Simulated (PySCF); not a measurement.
C$_{4}$H$_{11}$N, charge +1, doublet, at a GFN2-xTB geometry (a state made from the parent by changing its charge; the spin is typed, not shown lowest). Base run: DF-SVWN5/3-21G in PySCF.

Here is a job for PySCF.
```python
from pyscf import gto, scf, dft

mol = gto.M(
    atom='''
C     0.20574489    1.14318544   -0.97956683
C    -0.02989780   -0.04991104    0.06152637
C    -0.43018513   -1.26219003   -0.76917601
C     1.29005265   -0.20716571    0.81104026
N    -1.05423416    0.35873275    0.90637406
H     1.00655245    0.84195015   -1.64697793
H     0.48475247    2.04331860   -0.44089571
H    -0.70756952    1.31387029   -1.54091451
H    -0.59128334   -2.11207915   -0.10547251
H     0.35306735   -1.51735595   -1.47639955
H    -1.35095128   -1.09528989   -1.32423884
H     1.19243972   -1.01966382    1.53141538
H     1.56358727    0.69258576    1.35783992
H     2.09417685   -0.44633328    0.12196498
H    -0.85952751    0.89560451    1.73992862
H    -2.01989297    0.14875166    0.69618889
''',
    basis='3-21g',
    charge=1,
    spin=1,
    verbose=4,
)

mf = dft.UKS(mol)
mf.xc = 'lda,vwn'
mf = mf.density_fit(auxbasis='def2-universal-jkfit')
mf.kernel()
```

Variants of this job, named by their change:

| change | basis functions | E (Eh) | HOMO (eV) | core-seconds (rough) |
|---|---|---|---|---|
| base | 67 | -210.38930 | -12.29 | 8 |
| basis = STO-3G | 36 | -208.96281 | -11.52 | 10 |
| basis = LANL2DZ | 67 | -211.49961 | -12.38 | 20 |
| basis = 6-31G* | 92 | -211.51286 | -12.33 | 20 |
| basis = def2-SV(P) | 92 | -211.34361 | -12.49 | 20 |
| basis = cc-pVDZ | [?] | [?] | -12.38 | 20 |
| basis = 6-311G** | [?] | [?] | [?] | 40 |
| basis = 6-311++G** | [?] | [?] | [?] | 50 |
| basis = def2-SVPD | 188 | -211.39139 | -12.53 | 50 |
| basis = 6-311+G(2d,p) | 201 | -211.59317 | -12.50 | 40 |
| basis = aug-pcseg-1 | 214 | [?] | -12.49 | 40 |
| basis = aug-cc-pVDZ | 214 | -211.54158 | -12.46 | 40 |
| basis = def2-TZVP | 221 | -211.60960 | -12.49 | 50 |

**Question.** Some entries are withheld; supply them.

**Answer.** 
- basis = cc-pVDZ, basis functions: 125
- basis = cc-pVDZ, E (Eh): -211.52359
- basis = 6-311G**, basis functions: 156
- basis = 6-311G**, E (Eh): -211.58768
- basis = 6-311G**, HOMO (eV): -12.48
- basis = 6-311++G**, basis functions: 187
- basis = 6-311++G**, E (Eh): -211.58919
- basis = 6-311++G**, HOMO (eV): -12.51
- basis = aug-pcseg-1, E (Eh): -211.49533

Totals compare only among sets that treat the same electrons; sets with core potentials leave the core out.

Open shells are given as the SCF converged; they aren't shown to be the lowest states, and a large step between rows can be another state.
